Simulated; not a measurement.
The numbers below are computed, except where a source is named.
Kinetic energies: the exact non-interacting value of the Kohn-Sham orbitals and orbital-free approximations, in hartree. Species: Po4+ [Hg]; Mc [Rn] 5f14 6d10 7s2 7p3; Db12+ [Rn] 5f7. Code: a radial shooting solver on a logarithmic mesh with Libxc functionals. Model: non-relativistic Kohn-Sham, exchange-only PBE, spin-polarised, spherical densities, point nucleus. Every spin shell is full or empty, so the densities are truly spherical. Functionals are evaluated on that one density, not self-consistently.

functional         Po4+       Mc    Db12+
exact           20672.1  43581.9  35076.5
Thomas-Fermi      19735    41794    33592
von Weizsacker   7200.4    13650    11352
TF + vW           26935    55444    44945
TF + vW/9         20535    43311    34854
TF + vW/5         21175    44524    35863
LC94              20679    43598    35089
revAPBEK          20711    43651    35136
Perdew 92         20536    43313    34856
Thakkar           20510    43201    34779
Pearson           20504    43260    34810
LKT               23905    49636    40130
PG1               23191    48284    39006
DePristo-Kress    20633    43492    35006
Ernzerhof         20577    43386    34918

Cost: 3 timed runs behind this took 0.4 to 0.53 s of wall time each, on one thread (processor not recorded).
